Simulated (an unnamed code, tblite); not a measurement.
Forces on GeCl(vinyl)3 (C₆H₉ClGe) at its B3LYP-D4/def2-SVP geometry. The state is a singlet with charge 0.

The xTB rows come from tblite.

GFN1-xTB (tblite), largest force 0.45 eV/Å:

```xyz
17
positions Å, forces eV/Å
Ge   -0.006    0.003    0.000    0.404   -0.039   -0.094
Cl    2.127   -0.188   -0.495   -0.425    0.038    0.098
C    -0.137    1.239    1.499    0.122    0.182    0.201
C     0.916    1.823    2.080   -0.247   -0.064   -0.045
H    -1.147    1.455    1.872    0.376   -0.018   -0.065
H     1.939    1.633    1.737   -0.369    0.145    0.213
H     0.800    2.514    2.923    0.124   -0.245   -0.307
C    -0.644   -1.775    0.472    0.043   -0.291    0.042
C     0.126   -2.868    0.483   -0.212    0.146    0.024
H    -1.705   -1.861    0.744    0.369   -0.059   -0.078
H     1.188   -2.823    0.218   -0.414   -0.126    0.123
H    -0.272   -3.852    0.755    0.220    0.328   -0.113
C    -0.901    0.694   -1.586    0.002    0.094   -0.282
C    -0.279    0.968   -2.736   -0.189    0.000    0.175
H    -1.984    0.861   -1.506    0.365   -0.030   -0.112
H     0.800    0.818   -2.854   -0.438    0.089   -0.058
H    -0.819    1.360   -3.606    0.268   -0.151    0.277
```

GFN2-xTB (tblite), largest force 1.12 eV/Å:

```
Ge 1.054 -0.099 -0.244
Cl -0.669 0.060 0.155
C 0.315 0.707 0.810
C -0.378 -0.115 -0.091
H 0.473 -0.077 -0.147
H -0.548 0.090 0.166
H 0.106 -0.323 -0.399
C 0.011 -1.103 0.196
C -0.318 0.251 0.031
H 0.487 0.006 -0.118
H -0.563 -0.004 0.137
H 0.235 0.447 -0.137
C -0.146 0.377 -1.046
C -0.281 -0.021 0.291
H 0.492 -0.067 -0.069
H -0.571 0.066 0.079
H 0.300 -0.194 0.387
```

r2SCAN-D4/def2-TZVP (unnamed code), largest force 0.38 eV/Å:

```
Ge 0.257 -0.027 -0.059
Cl -0.369 0.033 0.086
C 0.100 0.160 0.175
C -0.083 -0.061 -0.059
H 0.266 -0.050 -0.091
H -0.298 0.059 0.100
H 0.018 -0.204 -0.245
C 0.033 -0.252 0.038
C -0.056 0.104 -0.006
H 0.276 0.013 -0.068
H -0.310 -0.015 0.078
H 0.101 0.292 -0.077
C -0.004 0.080 -0.244
C -0.037 -0.003 0.112
H 0.281 -0.041 -0.030
H -0.317 0.037 0.031
H 0.143 -0.124 0.260
```

Wall times with 17 atoms in the input: r2SCAN-D4/def2-TZVP single point in the unnamed code, 27 s on 4 threads, on Intel Xeon at 2.5 GHz. Time covers all that its run computed. The hosts were shared, so the times are rough. The unnamed code was a development build.
